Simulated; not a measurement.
Input (PBE0/def2-QZVPP):
A basis named .json is the Basis Set Exchange file of that set.

Input:
```yaml
crystal:
  periodic: [false, false, false]
  atoms:
    - {symbol: C, position_ang: [-0.98503697, -1.11307039, -0.39451663]}
    - {symbol: C, position_ang: [0.21012294, -0.30689869, -0.04069099]}
    - {symbol: C, position_ang: [1.54513429, -0.95689555, -0.00108291]}
    - {symbol: C, position_ang: [0.07677189, 1.08365598, 0.25939625]}
    - {symbol: O, position_ang: [-0.99025190, 1.69933879, 0.24979525]}
    - {symbol: H, position_ang: [-1.10826021, -1.94818311, 0.30391195]}
    - {symbol: H, position_ang: [-1.88390697, -0.50064779, -0.38109857]}
    - {symbol: H, position_ang: [-0.86911854, -1.56011752, -1.38805148]}
    - {symbol: H, position_ang: [1.79495792, -1.39671323, -0.97327723]}
    - {symbol: H, position_ang: [2.33358310, -0.25461153, 0.27143080]}
    - {symbol: H, position_ang: [1.55601556, -1.78445539, 0.71727601]}
    - {symbol: H, position_ang: [1.01679149, 1.60927009, 0.51281225]}
basis:
  gaussian:
    orbitals: def2-QZVPP.json
hamiltonian:
  xc: {name: PBE0}
magnetization: {spin_polarized: true, initial_magnetization: 1}
```

End of the output:

```
integrals: 0.59 GiB planned
1308 factors; their error is unknown
mean field: 6.15 GiB planned
mean field evaluation 1: about -6293.9967 eV, gradient 4.7e1 eV
mean field evaluation 2: about -6290.8141 eV, gradient 5.4e1 eV
mean field evaluation 4: about -6303.4016 eV, gradient 3.9e0 eV
mean field evaluation 8: about -6303.4666 eV, gradient 2.1e-1 eV
mean field evaluation 16: about -6303.4685 eV, gradient 1.1e-3 eV
mean field -6303.46851675 eV, -231.6481953461 hartree, gradient 6.5e-5 eV, S^2 0.766876; 0 other end points of the search recorded, 0 dependent functions left out
reference -6303.46855604 eV, -231.6481967901 hartree; 20, 19 occupied and 475, 476 virtual orbitals, 1308 factors
Total energy: -6303.46855604 eV, -231.6481967901 hartree
```
